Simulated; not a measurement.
Calculated with an electronic-structure code (gas phase, PBE0-D4/def2-TZVP geometries, no zero-point term in ΔE). CCSD(T)/CBS is the MP2 limit (def2-TZVPP, def2-QZVPP) plus CCSD(T) − MP2 in def2-TZVPP, frozen cores. DFT in def2-TZVPP. B3LYP here is the variant with VWN-RPA as its local correlation; programs differ in this. For Ge outer-core shells are correlated without core-valence functions, which leaves a few kJ/mol of doubt a bond. Scalar relativity is left out up to krypton. Each species was taken in one conformer, which may not be the lowest.

`CCSCN` + `O[SiH2][GeH3]` → `CO[SiH2][GeH3]` + `CSCN`  (substitution at a C–C bond)

| level | ΔE (kJ/mol) | difference from CCSD(T)/CBS |
| --- | --- | --- |
| PBE-D4 | 45.8 | -8.9 |
| r2SCAN-D4 | 46.5 | -8.2 |
| PBE0-D4 | 49.8 | -4.9 |
| B3LYP-D4 | 43.3 | -11.4 |
| ωB97X-V | 48.3 | -6.4 |
| ωB97M-V | 50.8 | -3.9 |
| B2PLYP | 47.6 | -7.1 |
| PBE | 45.1 | -9.6 |
| r2SCAN | 46.3 | -8.4 |
| PBE0 | 49.2 | -5.5 |
| B3LYP | 42.3 | -12.4 |
| HF/def2-TZVPP | 42.8 | -11.9 |
| MP2/def2-TZVPP | 58.3 | 3.6 |
| SCS-MP2/def2-TZVPP | 52.9 | -1.8 |
| CCSD/def2-TZVPP | 51.9 | -2.8 |
| CCSD(T)/def2-TZVPP | 52.1 | -2.6 |
| HF/def2-QZVPP | 42.5 | -12.2 |
| MP2/def2-QZVPP | 59.7 | 5.0 |
| SCS-MP2/def2-QZVPP | 54.4 | -0.3 |
| HF/CBS(def2) | 42.5 | -12.2 |
| MP2/CBS(def2) | 60.9 | 6.2 |
| CCSD/CBS(def2) | 54.5 | -0.2 |
| CCSD(T)/CBS | 54.7 | 0 |

Largest T1 diagnostic among the species: 0.012.

From PBE to PBE0 (25 % exact exchange), in def2-TZVPP and without D4, ΔE moves by +4.1 kJ/mol. In def2-TZVPP, CCSD(T) changes the Hartree–Fock value by +9.3 kJ/mol (the triples alone add +0.2 kJ/mol) and MP2 changes it by +15.5 kJ/mol.

CCSD(T)/CBS has its own doubt, a few kJ/mol and more with outer-core shells, so smaller differences from it don't rank the levels.

Wall-clock times of runs on species here (9 to 14 atoms): PBE-D4/def2-TZVPP single point (4 runs), 2.8 to 4.6 s each; B3LYP-D4/def2-TZVPP single point (4 runs), 6 to 11 s each; wB97X-V/def2-TZVPP single point (4 runs), 9.5 to 14 s each; wB97M-V/def2-TZVPP single point (4 runs), 14 to 21 s each; PBE0-D4/def2-TZVP relaxation (4 runs), 31 to 44 s each; CCSD(T)/def2-TZVPP single point (4 runs), 2 to 7.8 min each. They ran on 2 to 4 threads of Arm Neoverse V1 (where recorded). Some hosts were shared, so the times are rough. The program was a development build.
